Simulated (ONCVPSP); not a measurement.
LDA (Perdew-Zunger) ONCV dataset for Ga, scalar-relativistic all-electron reference.

gallium (Ga), optimised norm-conserving Vanderbilt (ONCV), made with ONCVPSP 4.0.1 (LDA (Perdew-Zunger), scalar-relativistic). Core [Ar] 3d10, reference 4s2 4p1. Waves: 4s: rc 1.40 bohr, ncon 5, nbas 8, qcut 4.8 1/bohr, local; 4p: rc 2.70 bohr, ncon 5, nbas 10, qcut 2.6 1/bohr, 2 projectors, debl 3.4 Ha. Local part: the s channel. Core correction: none.

All-electron outer shells of the reference configuration (LDA (Perdew-Zunger), scalar-relativistic, ld1.x):

| shell | level (eV) | outermost node (bohr) | outermost maximum (bohr) |
| --- | --- | --- | --- |
| 3p | -98.65 | 0.24 | 0.56 |
| 3d | -19.40 | – | 0.53 |
| 4s | -9.17 | 0.81 | 1.87 |
| 4p | -2.74 | 0.87 | 2.53 |

Q: Does this generation succeed?

A: No. ONCVPSP 4.0.1 stopped with "optimize: ERROR ps0norm > uunorm, code will stop": the continuity conditions at rc already need more norm inside rc than the all-electron wave has, so norm conservation cannot be met. It happened in the s channel.

Time and hardware: the ONCVPSP run behind this lasted 0.26 s of wall time on one thread (processor not recorded).
